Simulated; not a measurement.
Input (LC-wPBE/def2-TZVPD):

Input:
```yaml
crystal:
  periodic: [false, false, false]
  atoms:
    - {symbol: Ag, position_ang: [-0.00000000, -0.00000000, -1.43375140]}
    - {symbol: I, position_ang: [0.00000000, 0.00000000, 1.27143992]}
basis:
  gaussian:
    orbitals: def2-TZVPD
hamiltonian:
  xc: {name: LC-wPBE}
total_charge: 1
magnetization: {spin_polarized: true, initial_magnetization: 1}
output: {forces: true}
```

End of the output:

```
integrals: 0.07 GiB planned
243 factors; integrals over basis functions are off by at most 9.9e-5 eV
mean field: 0.39 GiB planned
mean field evaluation 1: about -12086.5557 eV, gradient 5.1e1 eV
mean field evaluation 2: about -12072.4511 eV, gradient 8.6e1 eV
mean field evaluation 4: about -12094.7907 eV, gradient 2.1e0 eV
mean field evaluation 8: about -12094.8601 eV, gradient 9.8e-2 eV
mean field evaluation 16: about -12094.8497 eV, gradient 4.7e-4 eV
mean field -12094.84966112 eV, -444.4775268625 hartree, gradient 4.0e-5 eV, S^2 0.754876; 1 other end points of the search recorded, 0 dependent functions left out
the calculation of the forces begins
reference -12094.84966112 eV, -444.4775268627 hartree; 22, 21 occupied and 77, 78 virtual orbitals, 767 factors
Total energy: -12094.84966112 eV, -444.4775268627 hartree
Atom 0 at    -0.000000    -0.000000    -1.433751 Å, force    -0.000000     0.000000     0.124414 eV/Å
Atom 1 at     0.000000     0.000000     1.271440 Å, force     0.000000    -0.000000    -0.124414 eV/Å
Dipole moment:     0.000000     0.000000    -0.637985 e Å
```
